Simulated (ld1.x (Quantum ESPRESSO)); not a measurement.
## u(r) = r·R(r): atom against pseudo-atom (neptunium)

Columns: radius, all-electron u(r) and pseudo u(r) of the 6p shell (level -30.17 eV) of neptunium in the configuration [Xe] 4f14 5d10 5f4 6s2 6p6 6d1 7s1 7p0; PBE, scalar-relativistic, TM scheme, ld1.x (Quantum ESPRESSO) 7.5.

```tsv
r (bohr)	all-electron	pseudo
0.208	0.2081	0.0255
0.415	-0.1219	0.1007
0.622	-0.4652	0.2228
0.830	-0.0931	0.3853
1.038	0.3985	0.5690
1.245	0.7272	0.7378
1.453	0.8724	0.8489
1.660	0.8847	0.8730
1.868	0.8199	0.8181
2.075	0.7198	0.7198
2.282	0.6098	0.6098
2.490	0.5035	0.5035
2.698	0.4084	0.4084
2.905	0.3274	0.3274
3.113	0.2596	0.2596
3.320	0.2045	0.2045
3.528	0.1599	0.1599
3.735	0.1244	0.1244
3.943	0.0964	0.0964
4.150	0.0744	0.0744
4.358	0.0572	0.0572
4.565	0.0438	0.0438
4.773	0.0335	0.0335
4.980	0.0255	0.0255
5.188	0.0194	0.0194
5.395	0.0148	0.0148
```

(1) How many radial nodes do the two functions have?

(2) At about which radius was the pseudo-wave matched?

(3) Is the pseudo-wave norm-conserving?

## Answers

(1) The all-electron 6p function has n − l − 1 = 4 (the table is too coarse to show those close to the nucleus); the pseudo-wave has 0, since the states of the same l below it are removed with the core.

(2) 2.20 bohr, where the columns begin to agree (steps of 0.21 bohr).

(3) Yes: the TM scheme keeps the norm inside the radius equal to the all-electron one, which fixes the energy derivative of the logarithmic derivative at the level.

The run behind this took 3 s of wall time on one thread (processor not recorded).
